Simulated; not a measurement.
The numbers below are computed, except where a source is named.
The thorium anion Th- inside a hard spherical wall (all orbitals vanish at R), configuration held at [Rn] 6d3 7s2 and not refilled when levels cross. Code: a radial shooting solver on a logarithmic mesh with Libxc functionals. Model: scalar-relativistic Kohn-Sham, PBE, spin-polarised, spherical densities, finite nucleus; open shells are filled with parallel spins first (spin-orbit coupling, left out, can overturn this in heavy ions); Fermi nuclear charge, rms radius 5.7848 fm. Eigenvalues in eV for spin up, with the zero of energy where the potential of the charges vanishes at infinity; a dash marks a level that is unbound or too diffuse for the functional's potential to be trusted. A positive occupied level is held by the wall or, in an anion where self-interaction has pushed it up, behind a barrier. The pressure on the wall is -dE/dV.

R (bohr)  E (hartree)  kinetic (hartree)    e(6s)    e(6p)   e(7s)   e(6d)  e(7p, empty)  e(7d, empty)  pressure (GPa)
20        -26433.5134          30776.937  -40.367  -18.158  -0.304   1.354         1.836         2.504        0.000378
15        -26433.5125          30776.941  -40.235  -18.027  -0.209   1.467         2.136         3.597         0.00504
8         -26433.4548          30777.219  -38.209  -16.064   1.321   3.143         4.817        10.510            1.55
7         -26433.3896          30777.495  -36.923  -14.851   2.467   4.229         6.649        14.196            4.59
5         -26432.8292          30779.639  -31.247   -9.684   9.678   9.740        17.692        32.655            61.8
3         -26425.8628          30805.491   -7.677   14.689  67.828  43.398        92.999        130.51            3040
2.5       -26416.1351          30838.506   12.409   39.264  129.97  78.122        166.16        216.59           11500
2         -26388.1366          30927.974   62.281   102.23  275.41  161.81        330.63        400.62           55800
1.5       -26286.9411          31224.532   232.88   307.55  684.24  403.82        775.78        873.19          401000

Timing: 9 timed runs behind this needed 0.26 to 0.33 s of wall time each (median 0.28 s), on one thread (processor not recorded).
